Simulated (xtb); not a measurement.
xtb input:

```bash
xtb mol.xyz --gfn 1 --sp --chrg -1 --uhf 1
```
mol.xyz:
```
2

Au    -0.00000000    -0.00000000    -0.43695199
Cl     0.00000000     0.00000000     2.03054158
```

Question: What final total energy does it print?

Answer: -8.43980 Eh (GFN1-xTB).
